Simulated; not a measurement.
The numbers below are computed, except where a source is named.
Fractional charge and spin in the 6p shell of actinium: the spin-up occupation runs from 2 to 3 and the spin-down occupation from 2 to 3; the fullest corner is Ac3+, [Hg] 6p(up 3, down 3). Level of theory: scalar-relativistic Kohn-Sham, PBE, spin-polarised, spherical densities, finite nucleus; Fermi nuclear charge, rms radius of each element as measured or else 0.836 A^(1/3) + 0.57 fm (a radial shooting solver on a logarithmic mesh with Libxc functionals). Energy (eV) minus the two flat planes that join the four corners (they meet along the diagonal where the two added fractions sum to one electron); zero is where a piecewise linear energy would lie.

| down \ up | 2 | 2.25 | 2.5 | 2.75 | 3 |
|---|---|---|---|---|---|
| 2 | 0.000 | -1.062 | -1.413 | -1.057 | 0.000 |
| 2.25 | -1.062 | -1.357 | -0.949 | 0.158 | -1.016 |
| 2.5 | -1.413 | -0.949 | 0.210 | -0.914 | -1.351 |
| 2.75 | -1.057 | 0.158 | -0.914 | -1.301 | -1.011 |
| 3 | 0.000 | -1.016 | -1.351 | -1.011 | 0.000 |

Corners above the fullest one (they belong to Ac4+ and the next ion): (up 3, down 2) 46.600 eV, (up 2, down 3) 46.600 eV, (up 2, down 2) 105.10 eV. With half an added electron in each spin the energy lies 0.210 eV from the planes, and with half an added electron in spin up alone -1.413 eV. The planes are only a guide here: the flat-plane condition holds for ground states with one frontier orbital, while this shell is degenerate and averaged over m.

Run times: 15 timed runs behind this needed 0.37 to 0.39 s of wall time each (median 0.37 s), on one thread (processor not recorded).
